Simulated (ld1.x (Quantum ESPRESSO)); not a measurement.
**U (Z = 92): RRKJ pseudisation with LDA (PZ), scalar-relativistic reference atom.**

```
Element                 : U (Z = 92)
Generator               : ld1.x (Quantum ESPRESSO) 7.5
Type                    : norm-conserving RRKJ (Kleinman–Bylander form)
Functional              : LDA (PZ)
Relativity              : scalar-relativistic
Frozen core             : [Xe] 4f14 5d10
Valence charge          : 14
Reference configuration : 5f3 6s2 6p6 6d1 7s1 7p1
Partial waves           : 6s (bound): rc 1.45 bohr; 6p (bound): rc 3.10 bohr; 6d (bound): rc 3.40 bohr; 5f (bound): rc 1.45 bohr
Local potential         : the f channel
Core correction         : none
rho0                    : 0.02
```

Occupied shells without a wave of their own: 7p, 7s. They enter only through the test configuration that unscreens the potential.

Does this generation succeed?

No. ld1.x (Quantum ESPRESSO) 7.5 stopped with "run_pseudo: Errors in PS-KS equation": the pseudo-atom solver did not find the valence states with the expected number of nodes, which is the usual sign of a ghost state. Before that it printed "Warning: n=2, l=0 expected 1 nodes, found 2".

Timing: the calculation behind this lasted 1.5 s of wall time on one thread (processor not recorded).
